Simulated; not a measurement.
Reactions of ClH$_{2}$MgN, SMILES `[NH2][Mg][Cl]`.

Program: an electronic-structure code. Geometries: PBE0-D4/def2-TZVP. ΔE: electronic, gas phase. CCSD(T)/CBS adds triple-zeta CCSD(T) − MP2 to the extrapolated MP2 energy (def2 sets, frozen cores). This one scheme is used for every species. Functionals use def2-TZVPP. For Mg outer-core shells are correlated without core-valence functions, which leaves a few kJ/mol of doubt a bond. Each species was taken in one conformer, which may not be the lowest.

| reaction | B2PLYP (kJ/mol) | B97M-V (kJ/mol) | LDA (SPW92) (kJ/mol) | PBE-D4 (kJ/mol) |
| --- | --- | --- | --- | --- |
| `[NH2][Mg][Cl]` + H–F → `[F][Mg][Cl]` + NH₃ | -122 | -127 | -111 | -119 |
| `[NH2][Mg][Cl]` + `O[SiH3]` → `[NH2][Mg][O][SiH3]` + HCl | 46 | 49 | 47 | 49 |
| `[NH2][Mg][Cl]` + CH₃SH → `C[S][Mg][Cl]` + NH₃ | -54 | -60 | -55 | -60 |
| `[NH2][Mg][Cl]` + HCl → `[Cl][Mg][Cl]` + NH₃ | -140 | -148 | -131 | -137 |

Question: Give the CCSD(T)/CBS values in the same order. (Estimate.)

Answer: The calculation gave: -117, 42, -56, -140 kJ/mol.

Largest T1 diagnostic: 0.011, for `O[SiH3]`.

Wall-clock times of runs on species here: PBE0-D4/def2-TZVP vibrational analysis (10 runs), 1.2 s to 2.8 min each. They ran on 2 to 4 threads of various AMD EPYC, Arm Neoverse and Intel Xeon processors (where recorded). Some shared hosts; development build.
